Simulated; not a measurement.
Values are calculated unless marked as measured or tabulated.
Trend from Sc3+ to Lr3+: ionisation energy by Delta-SCF between NIST ground configurations, and size. Level of theory: Dirac Kohn-Sham, BLYP, spin-unpolarised, spherical densities, finite nucleus; open shells fill j = l - 1/2 first; Fermi nuclear charge, rms radius of each element as measured or else 0.836 A^(1/3) + 0.57 fm (a radial shooting solver on a logarithmic mesh with Libxc functionals).

| species | configuration | configuration of the ion | IE (eV) | NIST (eV) | kind | outermost | <r> outermost (bohr) |
|---|---|---|---|---|---|---|---|
| Sc3+ | [Ar] | [Ne] 3s2 3p5 | 73.541 | 73.489 | exp. | 3p3/2 | 1.13 |
| Lu3+ | [Xe] 4f14 | [Xe] 4f13 | 45.700 | 45.25 | semi-emp. | 5p3/2 | 1.41 |
| Lr3+ | [Rn] 5f14 | [Rn] 5f13 | 44.349 | 43.6 | semi-emp. | 6p3/2 | 1.56 |

Reference values: NIST Atomic Spectra Database (exp. = measured, semi-emp. = semi-empirical, theory = theoretical value adopted there). Spin polarisation and multiplet splitting are left out, so open shells lie too high by an amount that depends on their filling.

Beside tabulated values, note that spin-unpolarised runs miss the spin-polarisation part of the exchange energy of open shells.

Run times: 6 timed runs behind this took 0.1 to 0.29 s of wall time each (median 0.22 s), on one thread (processor not recorded).
